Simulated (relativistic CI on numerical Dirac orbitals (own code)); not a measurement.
What each ingredient does to the levels of Po⁷⁴⁺

Base calculation: Dirac-Coulomb-Breit CI, KLI orbitals optimised for each configuration, a model potential for QED, unscaled Slater integrals.

Configuration list (outside the closed core 1s2): 2s2.2p6, 2s2.2p5.3s, 2s2.2p5.3p, 2s2.2p5.3d, 2s.2p6.3s, 2s.2p6.3p, 2s.2p6.3d, 2s2.2p5.4s, 2s2.2p5.4p, 2s2.2p5.4d, 2s2.2p5.4f, 2s2.2p4.3s2, 2s2.2p4.3s.3p, 2s2.2p5.5s, 2s2.2p4.3s.3d, 2s2.2p5.5p, 2s.2p6.4s, 2s2.2p4.3p2, 2s2.2p5.5d, 2s2.2p5.5f, 2s2.2p5.5g, 2s.2p6.4p, 2s2.2p4.3p.3d, 2s.2p6.4d, 2s.2p6.4f, 2s.2p5.3s2, 2s2.2p4.3d2, 2s.2p5.3s.3p, 2s.2p5.3s.3d, 2s.2p5.3p2, 2s.2p6.5s, 2s.2p5.3p.3d, 2s.2p6.5p, 2s.2p6.5d, 2s.2p6.5f, 2s.2p6.5g. Levels of other configurations are missing.

Variants: (1) P86 correlation estimate. Shifts of the energy above 2s2.2p6 1S_0, in eV, for the lowest level and the first level of each name with at least 55 % of one term (blank where a level changes its place among those of its configuration and J or its character, or is not in the variant):

| Level | Base | Δ(1) |
| --- | --- | --- |
| 2s2.2p6 1S_0 | 0.0 | 0.0 |
| 2s2.2p5.3s 3P°_2 | 10749.2 | +1.3 |
| 2s2.2p5.3s 1P°_1 | 10759.5 | +1.3 |
| 2s2.2p5.3p 3D_3 | 11628.9 | +1.4 |
| 2s2.2p5.3p 1P_1 | 11629.7 | +1.4 |
| 2s2.2p5.3p 3P_2 | 11644.8 | +1.4 |
| 2s2.2p5.3p 1S_0 | 11713.6 | +1.4 |
| 2s2.2p5.3d 3P°_0 | 11816.3 | +1.2 |
| 2s2.2p5.3d 3P°_1 | 11827.9 | +1.2 |
| 2s2.2p5.3d 3F°_4 | 11978.9 | +1.2 |
| 2s2.2p5.3d 3D°_3 | 11999.5 | +1.2 |
| 2s2.2p5.3d 1P°_1 | 12032.6 | +1.2 |
| 2s2.2p5.3s 3P°_0 | 13262.5 | +1.3 |
| 2s2.2p5.3s 3P°_1 | 13265.9 | +1.3 |

At this charge energies of transitions that change n are usually good to better than 1 %, and those within a shell (Δn = 0) to a few per cent.

Ionisation energy from one configuration of each of the two ions, the ground ones as tabulated or assumed: base 20661.9 eV. The NIST ASD value (theoretical) is 20670 ± 90 eV.

LS names give the leading component of a level, which can be under half, so a name can repeat, a term be missing and a line seem to break the LS rules.

Two timed runs behind this took 2.9 s of wall time each, on one thread (processor not recorded).
